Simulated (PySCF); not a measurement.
Isomers of CH7FGeSi side by side.

PySCF, PBE0/def2-SVPD, density fitting, gas phase; each molecule at its own PBE0-D3(BJ)/def2-SVP geometry, one conformer. Singlet excitations by full TDDFT with frozen cores, triplets by Tamm–Dancoff TDDFT and ionisation energies by ΔSCF, from the lowest of the holes tried. 

Torsions of the conformers computed, which needn't be the lowest (atom-mapped SMILES):
- `[F:1][SiH2:2][CH2:3][GeH3:4]`: F1–Si2–C3–Ge4 179°
- `[F:1][GeH2:2][CH2:3][SiH3:4]`: F1–Ge2–C3–Si4 -56°
- `[F:1][CH2:2][SiH2:3][GeH3:4]`: F1–C2–Si3–Ge4 -6°

Reference: `F[C@@H]([SiH3])[GeH3]`, with HOMO energy -8.26 eV, LUMO energy 0.07 eV, lowest singlet excitation 7.03 eV, lowest triplet excitation 6.47 eV, mean polarisability 74.4 au, dipole moment 1.44 D and vertical ionisation energy 10.23 eV.

Changes against it:

```json
{"molecule": "[F][GeH2][CH2][SiH3]", "Δ electronic energy (kcal/mol)": "-41.4", "Δ HOMO energy (eV)": "-0.60", "Δ LUMO energy (eV)": "-0.15", "Δ lowest singlet excitation (eV)": "+0.42", "Δ lowest triplet excitation (eV)": "+0.61", "Δ mean polarisability (au)": "-3.7", "Δ dipole moment (D)": "+1.20", "Δ vertical ionisation energy (eV)": "+0.58"}
{"molecule": "FC[SiH2][GeH3]", "Δ electronic energy (kcal/mol)": "-10.2", "Δ HOMO energy (eV)": "+0.07", "Δ LUMO energy (eV)": "-0.21", "Δ lowest singlet excitation (eV)": "-0.03", "Δ lowest triplet excitation (eV)": "-0.20", "Δ mean polarisability (au)": "+2.9", "Δ dipole moment (D)": "+0.12", "Δ vertical ionisation energy (eV)": "-0.08"}
```

Rows whose labels were lost:

```csv
row,Δ electronic energy (kcal/mol),Δ HOMO energy (eV),Δ LUMO energy (eV),Δ lowest singlet excitation (eV),Δ lowest triplet excitation (eV),Δ mean polarisability (au),Δ dipole moment (D),Δ vertical ionisation energy (eV)
P,-62.4,+0.17,-0.22,-0.39,-0.62,-0.5,+0.39,-0.14
Q,-55.5,-0.71,-0.22,+0.57,+0.62,-4.2,+0.18,+0.69
```

**Question.** Which row belongs to which of `C[Si@H](F)[GeH3]` and `F[SiH2][CH2][GeH3]`?

**Answer.** P = `C[Si@H](F)[GeH3]` and Q = `F[SiH2][CH2][GeH3]`. P and Q are told apart most clearly by the lowest triplet excitation (-0.62 against +0.62 eV).

Run times: 5 timed runs behind this (TDDFT PBE0/def2-SVPD; inputs of 11 atoms) needed 54 s to 1.8 min of wall time each (median 76 s), on one thread (processor not recorded).
